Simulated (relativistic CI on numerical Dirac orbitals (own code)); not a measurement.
Electric-dipole lines of Cn CI

Calculated at this level of theory: Dirac-Coulomb-Breit CI, KLI orbitals optimised for each configuration, model QED (radiative potential, 1s self-energy scaled to tabulated hydrogen-like ionisation energies up to Z = 110 and extrapolated), unscaled Slater integrals (own radial code, finite nucleus).

CI space (outside the closed core [Ne]): 3s2, 3s 3p, 3p2, 3s 3d, 3d2, 3p 3d, 3p 4s, 3s 4s, 3d 4s, 3s 4p, 3s 4d, 3s 4f, 3s 5s, 3s 5p, 4s2, 3s 5d, 3s 5f, 3s 5g, 3s 6s, 3s 6p, 3s 6d. Levels of other configurations are missing.

```csv
λ vac (nm),Lower,Upper,A (s⁻¹),gf,Branching (%)
0.15780,3s 3p 3P°_2 [5],3s 4d 3D_3 [46],7.25e+14,1.89e+00,99.7
0.15901,3s 3p 1P°_1 [6],3s 4d 1D_2 [47],6.48e+14,1.23e+00,88.5
0.16306,3p2 1D_2 [7],3s 4f 3F°_3 [49],5.34e+14,1.49e+00,32.9
0.16391,3s 3d 3D_1 [9],3s 4f 3F°_2 [48],1.32e+15,2.67e+00,82.0
0.16468,3s 3d 3D_2 [10],3s 4f 3F°_3 [49],9.62e+14,2.74e+00,59.3
0.17427,3s 3d 3D_3 [13],3s 4f 3F°_4 [50],1.50e+15,6.13e+00,99.3
0.17477,3s 3d 1D_2 [14],3s 4f 1F°_3 [51],1.42e+15,4.56e+00,94.8
0.36178,3s 3p 3P°_1 [3],3s 3d 3D_2 [10],2.49e+14,2.44e+00,100.0
0.36376,3s 3p 3P°_2 [5],3p2 3P_2 [17],1.48e+14,1.47e+00,50.5
0.36408,3p2 1D_2 [7],3p 3d 3D°_2 [19],1.25e+14,1.24e+00,48.3
0.36485,3p 3d 3F°_3 [16],3d2 1G_4 [31],1.07e+14,1.93e+00,97.2
0.36589,3s2 1S_0 [1],3s 3p 1P°_1 [6],1.98e+14,1.19e+00,99.8
0.36985,3s 3d 3D_3 [13],3p 3d 3F°_4 [25],1.41e+14,2.61e+00,99.8
0.37057,3s 3d 3D_2 [10],3p 3d 3F°_3 [20],2.46e+14,3.55e+00,98.9
0.37058,3s 3p 1P°_1 [6],3p2 3P_2 [17],1.45e+14,1.49e+00,49.4
0.37401,3s 4d 3D_3 [46],3s 5f 3F°_4 [70],2.69e+14,5.07e+00,34.2
0.38055,3s 4f 3F°_2 [48],3s 5g 3G_3 [72],4.22e+14,6.41e+00,89.3
0.38103,3s 4f 3F°_3 [49],3s 5g 3G_4 [73],4.39e+14,8.61e+00,93.2
0.38919,3s 4f 3F°_4 [50],3s 5g 3G_5 [74],4.45e+14,1.11e+01,97.1
0.39016,3s 4f 1F°_3 [51],3s 5g 1G_4 [75],4.31e+14,8.85e+00,94.4
```

Terms are leading LS components. Brackets give the number of a level in order of energy, since labels repeat. The list gives strong lines, with weight on those to low levels, without lines whose two gauges differ by over a factor of 2.5. Levels whose partners in the same complex of configurations lie outside the list can be far off, and so can their lines. Rates are taken at the computed energies, electric ones in the length gauge.

At this charge energies of transitions that change n are usually good to better than 1 %, and those within a shell (Δn = 0) to a few per cent.

LS names give the leading component of a level, which can be under half, so a name can repeat, a term be missing and a line seem to break the LS rules.

The calculation behind this took 1.1 s on one thread (processor not recorded).
